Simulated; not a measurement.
Calculated with an electronic-structure code (gas phase, PBE0-D4/def2-TZVP geometries, no zero-point term in ΔE). CCSD(T)/CBS adds triple-zeta CCSD(T) − MP2 to the extrapolated MP2 energy (def2 sets, frozen cores). Functionals use def2-TZVPP. B3LYP here is the variant with VWN-RPA as its local correlation; programs differ in this. For Se outer-core shells are correlated without core-valence functions, which leaves a few kJ/mol of doubt a bond. Scalar relativity is left out up to krypton. Each species was taken in one conformer, which may not be the lowest.

Consider the formal exchange of groups at the Si–C bond: `CC1=C([SiH3])[Se]1` + `CO[SiH2]C` → `CO[SiH2]C[SiH3]` + `CC1=C[Se]1`.

(1) Is it downhill or uphill in electronic energy at CCSD(T)/CBS, and by how much? (An estimate is asked.)

(2) What do these levels give: B3LYP-D4, ωB97X-V, ωB97M-V, PBE, PBE0, HF/def2-QZVPP? (An estimate is asked.)

Largest T1 diagnostic among the species: 0.011.

## Answers

(1) The calculation gave: Uphill: ΔE = +0.36 eV.

(2) Computed: B3LYP-D4 0.40, ωB97X-V 0.32, ωB97M-V 0.32, PBE 0.36, PBE0 0.34, HF/def2-QZVPP 0.40 eV.

Wall times of runs on species here: PBE0-D4/def2-TZVP vibrational analysis (2 runs), 1.8 to 2.5 min each. They ran on 2 to 4 threads of Arm Neoverse V1 or Arm Neoverse V2. Shared hosts; development build.
